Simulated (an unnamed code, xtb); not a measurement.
One start, two levels: Cl2H4OSi2 (intended: SMILES Cl[SiH2]O[SiH2]Cl), positions of O3 and Cl5 exchanged.

```xyz
9

Cl     0.3719     2.5463    -2.0812
Si    -0.1875     1.1891    -0.5891
O      1.1968    -0.8311     2.2213
Si     0.1834    -1.3357     0.4568
Cl     0.6637    -0.2887    -0.8234
H      0.1437     1.7685     0.7227
H     -1.6384     0.9591    -0.6802
H     -1.2725    -1.2917     0.6777
H      0.5389    -2.7157     0.0953
```
Charge 0, spin multiplicity 1.

With GFN2-xTB in xtb 6.7.1 the first stationary point (minimum of the loosely bound pieces) lies 196.1 kcal/mol below the start; it ends as a complex of Cl2H2Si + H2OSi (closest contact O3···H7 2.9 Å), SMILES Cl[SiH2]Cl.O=[SiH2]; point group Cs.

### Question
What does PBE0/def2-TZVP, restricted as run in the unnamed code give from the same start?

### Answer
A different structure: the first stationary point (very flat minimum (lowest mode 10i cm⁻¹; its symmetry is not resolved)) lies 291.8 kcal/mol below the start; the intended bonds are there; point group C1.
Bonds (Å): Cl1–Si2 2.045, Si2–O3 1.626, Si2–H6 1.475, Si2–H7 1.479, O3–Si4 1.626, Si4–Cl5 2.045, Si4–H8 1.479, Si4–H9 1.475; angles (°): Cl1–Si2–O3 110.7, Cl1–Si2–H6 108.1, Cl1–Si2–H7 107.6, O3–Si2–H6 108.1, O3–Si2–H7 109.9, H6–Si2–H7 112.5, Si2–O3–Si4 151.2, O3–Si4–Cl5 110.6, O3–Si4–H8 110.0, O3–Si4–H9 108.0, Cl5–Si4–H8 107.6, Cl5–Si4–H9 108.1, H8–Si4–H9 112.5. GFN2-xTB: Distances between the pieces and their soft modes are only loosely converged.
PBE0: Another start of this set ends 0.59 kcal/mol lower at this level (same bonds; that end against this one: another conformation, Cl–Si–O–Si torsions 49/50° against 65/74°; C2). Bonds are judged by distance (1.2 times the sum of covalent radii, 1.32 for bridging hydrogen, 1.5 where pieces are held stiffly; atoms across a flat four-ring of two O, N, S or halogen bridges, and doubly bridged s-block atoms, are not joined).
